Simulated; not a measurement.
Db IV, configuration [Rn] 5f14 6d2 (the NIST ground configuration).

Calculated with a radial shooting solver on a logarithmic mesh with Libxc functionals: scalar-relativistic Kohn-Sham, PBEsol, spin-polarised, spherical densities, finite nucleus; open shells are filled with parallel spins first (spin-orbit coupling, left out, can overturn this in heavy ions); Fermi nuclear charge, rms radius 5.96 fm (estimated from 0.836 A^(1/3) + 0.57 fm).

Energy parts (hartree):
| part | energy |
|---|---|
| total | -39437.5782 |
| kinetic | 49629.5129 |
| electron-nucleus | -102720.4837 |
| Hartree | 14247.1842 |
| exchange-correlation | -593.7916 |

Orbitals (lengths in bohr, moments of r in powers of bohr; r(90%) holds 90 % of the orbital's charge):
1s up: occ. 1; eigenvalue (hartree) -5938.911; <r> 0.01106; r(90%) 0.0208; <1/r> 159.6
1s down: occ. 1; eigenvalue (hartree) -5938.911; <r> 0.01106; r(90%) 0.0208; <1/r> 159.6
2s up: occ. 1; eigenvalue (hartree) -1172.922; <r> 0.04636; r(90%) 0.0730; <1/r> 37.72
2s down: occ. 1; eigenvalue (hartree) -1172.920; <r> 0.04636; r(90%) 0.0730; <1/r> 37.72
2p up: occ. 3; eigenvalue (hartree) -919.7226; <r> 0.04521; r(90%) 0.0743; <1/r> 28.72
2p down: occ. 3; eigenvalue (hartree) -919.7212; <r> 0.04521; r(90%) 0.0743; <1/r> 28.72
3s up: occ. 1; eigenvalue (hartree) -309.0224; <r> 0.1203; r(90%) 0.177; <1/r> 13.66
3s down: occ. 1; eigenvalue (hartree) -309.0220; <r> 0.1203; r(90%) 0.177; <1/r> 13.66
3p up: occ. 3; eigenvalue (hartree) -240.7221; <r> 0.1279; r(90%) 0.192; <1/r> 11.19
3p down: occ. 3; eigenvalue (hartree) -240.7217; <r> 0.1279; r(90%) 0.192; <1/r> 11.19
3d up: occ. 5; eigenvalue (hartree) -193.3185; <r> 0.1173; r(90%) 0.181; <1/r> 10.19
3d down: occ. 5; eigenvalue (hartree) -193.3176; <r> 0.1173; r(90%) 0.181; <1/r> 10.19
4s up: occ. 1; eigenvalue (hartree) -85.44219; <r> 0.2573; r(90%) 0.368; <1/r> 5.989
4s down: occ. 1; eigenvalue (hartree) -85.44101; <r> 0.2573; r(90%) 0.368; <1/r> 5.989
4p up: occ. 3; eigenvalue (hartree) -63.26721; <r> 0.2836; r(90%) 0.409; <1/r> 5.038
4p down: occ. 3; eigenvalue (hartree) -63.26611; <r> 0.2836; r(90%) 0.409; <1/r> 5.038
4d up: occ. 5; eigenvalue (hartree) -45.20480; <r> 0.2928; r(90%) 0.431; <1/r> 4.531
4d down: occ. 5; eigenvalue (hartree) -45.20348; <r> 0.2928; r(90%) 0.431; <1/r> 4.531
4f up: occ. 7; eigenvalue (hartree) -27.53665; <r> 0.2806; r(90%) 0.428; <1/r> 4.186
4f down: occ. 7; eigenvalue (hartree) -27.53547; <r> 0.2806; r(90%) 0.428; <1/r> 4.186
5s up: occ. 1; eigenvalue (hartree) -21.23951; <r> 0.5153; r(90%) 0.725; <1/r> 2.805
5s down: occ. 1; eigenvalue (hartree) -21.23675; <r> 0.5154; r(90%) 0.725; <1/r> 2.805
5p up: occ. 3; eigenvalue (hartree) -14.00551; <r> 0.5894; r(90%) 0.836; <1/r> 2.347
5p down: occ. 3; eigenvalue (hartree) -14.00325; <r> 0.5894; r(90%) 0.836; <1/r> 2.347
5d up: occ. 5; eigenvalue (hartree) -7.65686; <r> 0.6747; r(90%) 0.977; <1/r> 1.983
5d down: occ. 5; eigenvalue (hartree) -7.65461; <r> 0.6745; r(90%) 0.976; <1/r> 1.983
5f up: occ. 7; eigenvalue (hartree) -1.86495; <r> 0.8982; r(90%) 1.40; <1/r> 1.465
5f down: occ. 7; eigenvalue (hartree) -1.85542; <r> 0.8926; r(90%) 1.39; <1/r> 1.471
6s up: occ. 1; eigenvalue (hartree) -4.08805; <r> 1.110; r(90%) 1.57; <1/r> 1.207
6s down: occ. 1; eigenvalue (hartree) -4.07014; <r> 1.106; r(90%) 1.57; <1/r> 1.212
6p up: occ. 3; eigenvalue (hartree) -2.36257; <r> 1.401; r(90%) 2.01; <1/r> 0.9244
6p down: occ. 3; eigenvalue (hartree) -2.32457; <r> 1.391; r(90%) 2.00; <1/r> 0.9326
6d up: occ. 2; eigenvalue (hartree) -1.03120; <r> 2.052; r(90%) 3.04; <1/r> 0.6130
6d down: occ. 0; eigenvalue (hartree) -0.97095; <r> 2.048; r(90%) 3.05; <1/r> 0.6167
7s up: occ. 0; eigenvalue (hartree) -1.06747; <r> 2.614; r(90%) 3.70; <1/r> 0.4844
7s down: occ. 0; eigenvalue (hartree) -1.00686; <r> 2.632; r(90%) 3.72; <1/r> 0.4799
7p up: occ. 0; eigenvalue (hartree) -0.72143; <r> 3.381; r(90%) 4.79; <1/r> 0.3725

The highest occupied level is 6d up at -28.060 eV. The configuration is held as typed, so some empty levels lie below it. The density falls to 0.001 e/bohr^3 at r = 3.57 bohr.

The run behind this took 0.37 s of wall time on one thread (processor not recorded).
